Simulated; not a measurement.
Reactions of CH6BPSi, SMILES `PB1C[SiH2]1`.

Program: an electronic-structure code. Geometries: PBE0-D4/def2-TZVP. ΔE: electronic, gas phase. CCSD(T)/CBS adds triple-zeta CCSD(T) − MP2 to the extrapolated MP2 energy (def2 sets, frozen cores). This one scheme is used for every species. DFT in def2-TZVPP. B3LYP here is the variant with VWN-RPA as its local correlation; programs differ in this. For As outer-core shells are correlated without core-valence functions, which leaves a few kJ/mol of doubt a bond. Scalar relativity is left out up to krypton. Each species was taken in one conformer, which may not be the lowest.

```csv
reaction,B3LYP-D4 (kJ/mol),CCSD(T)/CBS(def2) (kJ/mol)
`PB1C[SiH2]1` + `CC=S` → `S=CCB1C[SiH2]1` + PH₃,24,22
`PB1C[SiH2]1` + `O[AsH2]` → `PO[AsH2]` + `B1C[SiH2]1`,44,46
`PB1C[SiH2]1` + `N[SiH3]` → `[SiH3]NP` + `B1C[SiH2]1`,46,47
`PB1C[SiH2]1` + `[AlH2][SiH3]` → `[AlH2][SiH2]P` + `B1C[SiH2]1`,12,8
`PB1C[SiH2]1` + `[OH][AlH][SiH3]` → `[OH][AlH][SiH2]P` + `B1C[SiH2]1`,9,6
```

Largest T1 diagnostic: 0.017, for `PB1C[SiH2]1`.

Wall times of runs on species here: PBE0-D4/def2-TZVP vibrational analysis (12 runs), 8.5 s to 4.9 min each. They ran on 2 to 4 threads of various Arm Neoverse and Intel Xeon processors (where recorded). Some shared hosts; development build.
